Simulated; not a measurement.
Relaxations of different proposals for one formula. C3H6Si, drawn as [SiH3]C1C=C1. Multiplicity 1 throughout.

Atoms are numbered as in this geometry, which each start damages in one way:

```xyz
10

Si     1.3081     0.3601    -0.1877
C     -0.4212    -0.2743    -0.4975
C     -1.3982     0.4126     0.2306
C     -0.9758    -0.9242     0.6100
H      1.5768     1.4943    -1.0838
H      1.4457     0.8002     1.2095
H      2.2748    -0.7145    -0.4569
H     -0.7541    -0.6593    -1.4831
H     -2.0140     1.2902     0.3930
H     -1.0422    -1.7851     1.2659
```
Charge 0, spin multiplicity 1.

A. positions of Si1 and C4 exchanged
B. all coordinates scaled by 0.85
C. all coordinates scaled by 1.40
D. bond C4-H10 stretched by 1.4 A
E. bond Si1-H7 stretched by 0.9 A
F. positions of Si1 and C3 exchanged

Problem. Which candidates end with the intended bonds (PBE0/def2-TZVP, restricted as run)?

Solution. B, C, D, E. The others end as: A → lost Si–C, Si–H, Si–H, Si–H …; formed Si–C, Si–H, C–H, C–H … (bonds: 2 C–C, 5 C–H, 1 C–Si, 1 H–Si); F → lost Si–C, Si–H, Si–H, Si–H …; formed Si–C, Si–H, C–H, C–H … (bonds: 2 C–C, 5 C–H, 1 C–Si, 1 H–Si).

```tsv
	first stationary point	ΔE (kcal/mol)
A	minimum	0.0
B	minimum	16.5
C	minimum	16.5
D	minimum	16.5
E	minimum	16.5
F	minimum	0.0
```

ΔE is the electronic energy of the final structure above the lowest one found. Bonds are judged by distance (1.2 times the sum of covalent radii, 1.32 for bridging hydrogen, 1.5 where pieces are held stiffly; atoms across a flat four-ring of two O, N, S or halogen bridges, and doubly bridged s-block atoms, are not joined). These are local relaxations, not a global search.
